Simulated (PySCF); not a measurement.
The aim was a calculation of F3Sn (SMILES [F][Sn]([F])[F]), doublet, at a GFN2-xTB geometry (such geometries of metal compounds can be far from the true shape) (the spin is typed, not shown lowest) (core potentials on Sn) with PBE/def2-SVP (PySCF).

PySCF was given this input:
```python
from pyscf import gto, scf, dft

mol = gto.Mole()
mol.atom = '''
    Sn   -0.025710    0.045737    0.108565
    F    -1.784725   -1.222330   -0.155708
    F     0.061830    1.904491   -1.035699
    F     1.865729   -0.936255    0.588269
'''
mol.basis = 'def2-svp'
mol.ecp = {'Sn': 'def2-svp'}
mol.charge = 0
mol.spin = 1
mol.verbose = 3
mol.build()

mf = dft.UKS(mol)
mf.xc = 'pbe,lyp'
mf.kernel()
```

Output, abridged:

```
converged SCF energy = -513.289842437163  <S^2> = 0.75318585  2S+1 = 2.0031833
```

Problem. Find the mistake and give the fix.

Solution. The correlation part of another functional was typed. The run ends without an error, but with the wrong result: -513.28984 Eh against -513.31643 Eh for the correct input (16.68 kcal/mol). Signs: functional in use pbe,lyp in place of pbe. Mend: 'pbe'.
```diff
 mf = dft.UKS(mol)
-mf.xc = 'pbe,lyp'
+mf.xc = 'pbe'
 mf.kernel()
```
